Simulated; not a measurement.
One change: `F[SiH2]O[SiH3]` becomes `O[SiH2]F`.

PBE0-D4/def2-TZVP geometries, multiplicity 1. Each molecule was computed in one conformer, which needn't be the lowest.

```tsv
property	`F[SiH2]O[SiH3]`
size of the dipole moment (ωB97M-V/def2-TZVPP) / D	1.18
HOMO energy (PBE0/def2-TZVPP) / eV	-9.01
LUMO energy (B3LYP/def2-TZVPP) / eV	-0.27
HOMO energy (ωB97M-V/def2-TZVPP) / eV	-11.29
LUMO energy (PBE0/def2-TZVPP) / eV	-0.05
zero-point energy (PBE0-D4/def2-TZVP) / kJ/mol	132.1
```

Q: What does the change do to each property? (Estimate.)

A: The calculation gave: 
```tsv
property	`O[SiH2]F`	shift
size of the dipole moment (ωB97M-V/def2-TZVPP) / D	1.60	0.42
HOMO energy (PBE0/def2-TZVPP) / eV	-9.32	-0.31
LUMO energy (B3LYP/def2-TZVPP) / eV	0.03	0.30
HOMO energy (ωB97M-V/def2-TZVPP) / eV	-11.63	-0.34
LUMO energy (PBE0/def2-TZVPP) / eV	0.37	0.42
zero-point energy (PBE0-D4/def2-TZVP) / kJ/mol	89.8	-42.3
```

With PBE0 the HOMO falls by 0.31 eV and the LUMO rises by 0.42 eV, so the gap widens by about 0.73 eV. PBE moves the HOMO by -0.24 eV and ωB97M-V by -0.34 eV. The zero-point energy changes by -42.3 kJ/mol with -9 modes. Dipoles are sizes alone; their direction can turn.

B3LYP here is the variant with VWN-RPA as its local correlation; programs differ in this.

Wall times of runs on species here (6 to 9 atoms): PBE0-D4/def2-TZVPP single point (2 runs), 1.4 to 3.8 s each; B97M-V/def2-TZVPP single point (2 runs), 4.7 to 10 s each; PBE0-D4/def2-TZVP relaxation (2 runs), 12 to 56 s each; PBE0-D4/def2-TZVP vibrational analysis (2 runs), 38 s to 2.1 min each. They ran on 2 threads (processor not recorded). The program was a development build.
